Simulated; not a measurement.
A set of 12 reactions (redistribution), with CCSD(T)/CBS values in kJ/mol:

```json
{"reaction": "`Cl[SiH2][O][GeH3]` + `C[SiH](F)CN` → `F[SiH2][O][GeH3]` + `C[SiH](Cl)CN`", "ΔE": "-9.1"}
{"reaction": "`[CH3][Zr]([NH2])([OH])[OH]` + `FB1CN1` → `[CH3][Zr]([NH2])([OH])[F]` + `OB1CN1`", "ΔE": "-39.1"}
{"reaction": "`O[SiH](S)CCl` + `[F][Hf]([F])([F])[SH]` → `O[SiH](F)CCl` + `[F][Hf]([F])([SH])[SH]`", "ΔE": "-5.0"}
{"reaction": "`[Cl][Ge]([Cl])([Cl])[Br]` + `[OH][In]([SH])[SH]` → `[SH][Ge]([Cl])([Cl])[Cl]` + `[OH][In]([SH])[Br]`", "ΔE": "-22.9"}
{"reaction": "`[NH2][Al]([NH2])[Cl]` + `[F][In]([SH])[SH]` → `[NH2][Al]([SH])[Cl]` + `[NH2][In]([F])[SH]`", "ΔE": "54.2"}
{"reaction": "`O[SiH](O)N[SiH](F)F` + `O[SiH2]F` → `F[SiH](F)F` + `O[SiH2]N[SiH](O)O`", "ΔE": "-0.6"}
{"reaction": "`BB(Cl)OC` + `CC(O)N[SiH3]` → `BNC(C)O` + `COB([SiH3])Cl`", "ΔE": "-116.2"}
{"reaction": "`O[SiH](O)N[SiH](F)F` + `CC(C)[SiH2]Cl` → `CC(C)[SiH](F)F` + `O[SiH](O)N[SiH2]Cl`", "ΔE": "10.5"}
{"reaction": "`BB(Cl)OC` + `COC[SiH2]F` → `COB(Cl)OC` + `BC[SiH2]F`", "ΔE": "-274.9"}
{"reaction": "`COB(S)Cl` + `[OH][In]([Cl])[O][SiH3]` → `COB(S)O[SiH3]` + `[OH][In]([Cl])[Cl]`", "ΔE": "-106.0"}
{"reaction": "`N#[C][Sn]([F])([Cl])[Cl]` + `[CH3][Ga]([CH3])[F]` → `[F][Sn]([F])([Cl])[Cl]` + `[CH3][Ga]([CH3])[C]#N`", "ΔE": "4.2"}
{"reaction": "`CO[SiH2]BO` + `FCS[SiH2]Cl` → `CO[SiH2]S[SiH2]Cl` + `OBCF`", "ΔE": "-135.4"}
```

Isolated molecules relaxed with PBE0-D4/def2-TZVP; ΔE leaves out vibrations. CCSD(T)/CBS is the MP2 limit (def2-TZVPP, def2-QZVPP) plus CCSD(T) − MP2 in def2-TZVPP, frozen cores. This one scheme is used for every species. Functionals use def2-TZVPP. Elements past krypton have def2 core potentials. For Br, Ga, Ge, Hf, In, Sn, Zr outer-core shells are correlated without core-valence functions, which leaves a few kJ/mol of doubt a bond. Scalar relativity is left out up to krypton. One conformer a species, not always the lowest.

(1) Give the mean, mean absolute and largest difference (level minus CCSD(T)/CBS, kJ/mol) for: r2SCAN-D4, ωB97X-V, B2PLYP, PBE, r2SCAN, PBE0, HF/def2-TZVPP, MP2/def2-TZVPP, CCSD/def2-TZVPP, CCSD(T)/def2-TZVPP, HF/def2-QZVPP, SCS-MP2/def2-QZVPP, HF/CBS(def2), CCSD/CBS(def2). (Estimate.)

The largest T1 diagnostic in the set is 0.016, for `[F][Hf]([F])([F])[SH]` (customary mark 0.02).

CCSD(T)/CBS is a level of theory with its own doubt, and the functionals carry their triple-zeta basis error, so these figures describe this set and don't rank the functionals.

Results:

(1) Computed: 
```json
{"level": "r2SCAN-D4", "mean": "-0.1", "mean absolute": "2.8", "largest": "-8.8"}
{"level": "ωB97X-V", "mean": "1.2", "mean absolute": "3.6", "largest": "9.9"}
{"level": "B2PLYP", "mean": "0.5", "mean absolute": "2.3", "largest": "-5.1"}
{"level": "PBE", "mean": "2.5", "mean absolute": "6.9", "largest": "19.3"}
{"level": "r2SCAN", "mean": "0.0", "mean absolute": "3.0", "largest": "-9.1"}
{"level": "PBE0", "mean": "0.6", "mean absolute": "4.4", "largest": "8.9"}
{"level": "HF/def2-TZVPP", "mean": "-1.4", "mean absolute": "8.9", "largest": "-29.0"}
{"level": "MP2/def2-TZVPP", "mean": "-0.5", "mean absolute": "3.3", "largest": "-10.8"}
{"level": "CCSD/def2-TZVPP", "mean": "0.4", "mean absolute": "2.0", "largest": "-6.3"}
{"level": "CCSD(T)/def2-TZVPP", "mean": "0.5", "mean absolute": "1.6", "largest": "6.2"}
{"level": "HF/def2-QZVPP", "mean": "-1.6", "mean absolute": "9.4", "largest": "-28.4"}
{"level": "SCS-MP2/def2-QZVPP", "mean": "0.4", "mean absolute": "2.0", "largest": "5.1"}
{"level": "HF/CBS(def2)", "mean": "-1.6", "mean absolute": "9.5", "largest": "-28.4"}
{"level": "CCSD/CBS(def2)", "mean": "0.0", "mean absolute": "1.6", "largest": "-4.6"}
```

Wall-clock times of runs on species here (5 to 14 atoms): PBE0-D4/def2-TZVPP single point (46 runs), 1.4 to 12 s each on 2 to 4 threads, plus one NVIDIA H100 GPU for 7 of the runs; r2SCAN-D4/def2-TZVPP single point (46 runs), 2.1 to 12 s each on 2 to 4 threads, plus one NVIDIA H100 GPU for 7 of the runs; MP2/def2-QZVPP single point (43 runs), 3.7 to 44 s each on 2 to 4 threads, plus one NVIDIA H100 GPU for 9 of the runs; CCSD(T)/def2-QZVPP single point (3 runs), 14 to 24 s each on one NVIDIA H100 GPU, with 2 threads; CCSD(T)/def2-TZVPP single point (46 runs), 3 s to 8.4 min each on 2 to 4 threads, plus one NVIDIA H100 GPU for 12 of the runs; PBE0-D4/def2-TZVP vibrational analysis (29 runs), 30 s to 7.6 min each on 2 to 4 threads, plus one NVIDIA H100 GPU for 3 of the runs. They ran on various AMD EPYC, Arm Neoverse and Intel Xeon processors (where recorded). Some hosts and some GPUs were shared with other jobs. The program was a development build.
